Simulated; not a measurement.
Gas-phase electronic energies from the program, PBE0-D4/def2-TZVP geometries. CBS: MP2 limit from def2 TZ/QZ plus the TZ coupled-cluster correction, frozen cores. This one scheme is used for every species. One conformer a species, not always the lowest.

`CCCO[SiH3]` + H–F → `CCCF` + silanol  (substitution at a C–O bond)

```tsv
species	HF/def2-QZVPP energy (Eh)
`CCCO[SiH3]`	-483.36451
H–F	-100.07004
`CCCF`	-217.21680
`O[SiH3]`	-366.22391
```

**Question.** Work out ΔE.

**Answer.** ΔE = (-217.21680) + (-366.22391) − (-483.36451) − (-100.07004) = -0.00616 Eh = -0.17 eV. CCSD(T)/CBS gives 0.00 eV.

Largest T1 diagnostic among the species: 0.011.

In def2-TZVPP, CCSD(T) changes the Hartree–Fock value by +0.16 eV (the triples alone add +0.02 eV) and MP2 changes it by +0.20 eV. The D4 term adds +0.09 eV with B3LYP and +0.05 eV with PBE0; it sums over pairs of atoms, weighted by their polarisabilities, and B3LYP, whose exchange is more repulsive, gets the larger term.

B3LYP here is the variant with VWN-RPA as its local correlation; programs differ in this.

Wall-clock times of runs on species here (2 to 11 atoms): CCSD(T)/def2-QZVPP single point, 0.75 s on 2 threads; PBE0-D4/def2-TZVP vibrational analysis (3 runs), 1.2 to 71 s each on 2 to 4 threads. The processor was Intel Xeon Platinum 8175M (where recorded). Some hosts were shared, so the times are rough. The program was a development build.
